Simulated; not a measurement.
Reactions of C2H7B2F, SMILES `CBB(C)F`.

Calculated with an electronic-structure code (gas phase, PBE0-D4/def2-TZVP geometries, no zero-point term in ΔE). CCSD(T)/CBS is the MP2 limit (def2-TZVPP, def2-QZVPP) plus CCSD(T) − MP2 in def2-TZVPP, frozen cores. This one scheme is used for every species. DFT in def2-TZVPP. B3LYP here is the variant with VWN-RPA as its local correlation; programs differ in this. Elements past krypton have def2 core potentials. For Br, In outer-core shells are correlated without core-valence functions, which leaves a few kJ/mol of doubt a bond. Scalar relativity is left out up to krypton. One conformer a species, not always the lowest.

| reaction | ωB97X-V (eV) | CCSD/CBS(def2) (eV) | PBE-D4 (eV) | B3LYP-D4 (eV) |
| --- | --- | --- | --- | --- |
| `CBB(C)F` + `C=CNC` → `C=CN(C)C` + `BB(C)F` | 0.63 | 0.65 | 0.69 | 0.65 |
| `CBB(C)F` + `N=C[SiH2]CBr` → `CB(F)BC=N` + `C[SiH2]CBr` | -0.11 | -0.11 | -0.17 | -0.12 |
| `CBB(C)F` + `C=CCOC(F)(F)F` → `C=CBB(C)F` + `CCOC(F)(F)F` | -0.18 | -0.21 | -0.17 | -0.20 |
| `CBB(C)F` + `F[SiH2][CH2][AlH2]` → `CB[CH2][AlH2]` + `CB(F)[SiH2]F` | -0.13 | -0.11 | -0.24 | -0.17 |
| `CBB(C)F` + `[F][In]([F])[SH]` → `C[S][In]([F])[F]` + `CBBF` | 0.75 | 0.74 | 0.73 | 0.72 |
| `CBB(C)F` + `FC(F)C(F)(F)F` → `CBBC` + hexafluoroethane | 1.76 | 1.86 | 1.73 | 1.83 |
| `CBB(C)F` + `[SiH3][Al]1[CH2][O]1` → `CBB(C)[SiH3]` + `[F][Al]1[CH2][O]1` | 0.00 | -0.07 | 0.02 | -0.04 |
| `CBB(C)F` + `BNC` → `BN(C)B(C)F` + `BC` | -1.16 | -1.21 | -1.03 | -1.16 |

(1) Give the CCSD(T)/CBS values in the same order. (Best estimate.)

Largest T1 diagnostic: 0.017, for `[SiH3][Al]1[CH2][O]1`.

Results:

(1) Computed: 0.64, -0.12, -0.21, -0.14, 0.73, 1.85, -0.07, -1.22 eV.

Wall times of runs on species here (5 to 15 atoms): PBE-D4/def2-TZVPP single point (25 runs), 0.9 to 4.8 s each on 2 to 4 threads, plus one NVIDIA H100 GPU for 2 of the runs; PBE0-D4/def2-TZVP vibrational analysis (18 runs), 28 s to 4.3 min each on 2 to 4 threads, plus one NVIDIA H100 GPU for 2 of the runs. They ran on various AMD EPYC, Arm Neoverse and Intel Xeon processors (where recorded). Some hosts and some GPUs were shared, so the times are rough. The program was a development build.
